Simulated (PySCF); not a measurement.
## Substituent chemical shifts

Parent skeleton `[F:1][CH:2]=[CH:3][CH2:4][SiH2:5][F:6]`; one hydrogen on atom 5 is replaced by X. Hydrogens on one atom are averaged.

Calculated, not measured (PySCF 2.14): GFN2-xTB geometry, GIAO PBE0/pcSseg-1 shieldings. Isolated molecule, non-relativistic Hamiltonian, one computed conformer.

Shifts are taken against calculated references (same method and geometry level): 19F (σref 170.95) vs CFCl3; 13C (σref 186.93), 29Si (σref 349.16), 1H (σref 31.72) against TMS.

Parent (X = H): F1 -124.4, C2 157.5, C3 112.6, C4 16.4, Si5 9.7, F6 -228.4, H(C2) 6.91, H(C3) 5.30, H(C4) 1.93 ppm. Effects are Δδ = δ(X) − δ(H), positive for deshielding.

Q: Give Δδ (ppm) for X = COOH, OiPr, allyl, CH2OCH3, propynyl, CH2SiH3, C2H5, NMe2, nPr.

A: 
```tsv
X	SMILES	F1	C2	C3	C4	Si5	F6	H(C2)	H(C3)	H(C4)
COOH	O=C(O)[Si@H](F)C/C=C\F	+3.1	+1.5	-2.6	-2.0	-12.3	+11.8	+0.04	-0.11	+0.32
OiPr	CC(C)O[Si@H](F)C/C=C/F	+1.4	+0.9	-1.6	+1.3	-31.0	+73.2	-0.14	+0.26	-0.43
allyl	C=CC[Si@H](F)C/C=C/F	+1.5	+0.8	+0.4	+2.8	+4.2	+33.0	-0.17	+0.43	-0.08
CH2OCH3	COC[Si@H](F)C/C=C\F	-0.2	-0.2	-0.8	-0.4	+4.5	+13.1	-0.03	-0.12	+0.10
propynyl	CC#C[Si@@H](F)C/C=C\F	-0.8	+0.8	-1.2	+2.2	-24.6	+29.5	+0.05	-0.15	-0.06
CH2SiH3	F/C=C/C[Si@@H](F)C[SiH3]	+2.5	+1.7	-1.2	+1.4	+8.2	+22.0	-0.05	+0.28	-0.42
C2H5	CC[Si@@H](F)C/C=C/F	+2.0	+1.2	-2.1	+1.6	+11.9	+17.0	-0.11	+0.13	-0.17
NMe2	CN(C)[Si@@H](F)C/C=C\F	-8.5	-0.6	+0.2	-1.0	-16.1	+36.3	-0.01	-0.12	-0.05
nPr	CCC[Si@@H](F)C/C=C/F	+2.0	+0.9	-2.1	+1.4	+5.6	+15.3	-0.11	+0.10	-0.17
```

Q: Which position responds most, and to which substituents?

A: F6: from +11.8 ppm with COOH to +73.2 ppm with OiPr.

Unscaled 19F shifts against computed CFCl3 carry errors that often reach 10 to 50 ppm.

Cost: 10 timed runs behind this (PBE0/pcSseg-1 NMR shielding; inputs of 12 to 22 atoms) needed 12 to 49 s of wall time each (median 35 s), on one thread of Arm Neoverse V2 or Intel Xeon 6975P-C. The hosts were shared with other jobs, which can slow a run.
